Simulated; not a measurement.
Species: the astatine ion At16+. Configuration: [Xe] 4f14 7d1 (not the ground configuration). Method: scalar-relativistic Kohn-Sham, BLYP, spin-polarised, spherical densities, point nucleus; open shells are filled with parallel spins first (spin-orbit coupling, left out, can overturn this in heavy ions); computed with a radial shooting solver on a logarithmic mesh with Libxc functionals.

Normalised radial functions P(r) = r R(r), r in bohr:

```
   r/bohr * 5s down, o 5p up, + 7d up (the largest magnitude, 1.22, reaches the edge; | marks zero, & curves that meet)
0.0006898                             & *
  0.00108                             &  *
 0.001703                             &   *
 0.002666                             &    *
 0.004207                             +o    *
 0.006584                             + o   *
  0.01031                             +  o *
  0.01626                             +*    o
  0.02545                        *    |+      o
  0.04015                    *        | +     o
  0.06284                         *   |o  +
  0.09915                   o         |    +    *
   0.1552                     o       |+      *
   0.2429              *        +     |           o
   0.3832                     *   +   |          o
   0.5998        o                    |       +                  *
   0.9464   o                         | +                    *
    1.481                 +    o      |   *
    2.337                             &             +
    3.658                             &        +
    5.725                             &
```

5s down: eigenvalue -501.32 eV, 4 radial nodes at r = 0.0176, 0.0715, 0.185, 0.423 bohr, <r> = 0.750 bohr, 90 % of the charge inside 1.05 bohr. 5p up: eigenvalue -423.93 eV, 3 radial nodes at r = 0.0661, 0.190, 0.454 bohr, <r> = 0.824 bohr, 90 % of the charge inside 1.16 bohr. 7d up: eigenvalue -125.82 eV, 4 radial nodes at r = 0.170, 0.445, 0.981, 1.89 bohr, <r> = 2.56 bohr, 90 % of the charge inside 3.50 bohr.

Cost: the calculation behind this took 0.42 s (wall time) on one thread (processor not recorded).
